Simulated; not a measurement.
Ag(IH)(SiH3) (C₃H₇AgN₂Si). Total charge 0; singlet. Geometry PBE-D4/def2-SVP, basis def2-TZVP.

```
run  HOMO (eV)  LUMO (eV)
  A      -4.82      -1.46
  B      -5.36      -0.93
  C      -5.51      -0.71
  D      -4.66      -1.64
  E      -4.58      -1.55
  F      -5.64      -0.62
```

In the def2 sets Ag takes a core potential; there is no spin–orbit coupling. B3LYP takes the VWN-RPA correlation. No other spin state of charge 0 was run. Another isomer (singlet) lies 0.06 eV lower at PBE-D4/def2-SVP; other spin states weren't run for this one.

Problem. The runs used B3LYP, PBE, PBE0, r2SCAN, r2SCAN0, revPBE. Estimate which is which.

Solution. A r2SCAN (0 % exact exchange); B B3LYP (20 % exact exchange); C PBE0 (25 % exact exchange); D PBE (0 % exact exchange); E revPBE (0 % exact exchange); F r2SCAN0 (25 % exact exchange). Exact exchange lowers occupied and raises empty levels; among semilocal functionals meta-GGAs tend to open the gap a little, and such runs are hard to tell apart. The gap grows from 3.02 eV (PBE) to 5.02 eV (r2SCAN0).

Timing: 6 timed runs behind this (inputs of 14 atoms) took 3.4 to 9.5 s of wall time each (median 6.3 s), on 4 threads of Arm Neoverse V1. Of these: PBE-D4/def2-TZVP single point, 4.1 s. The hosts were shared, and the program was a development build.
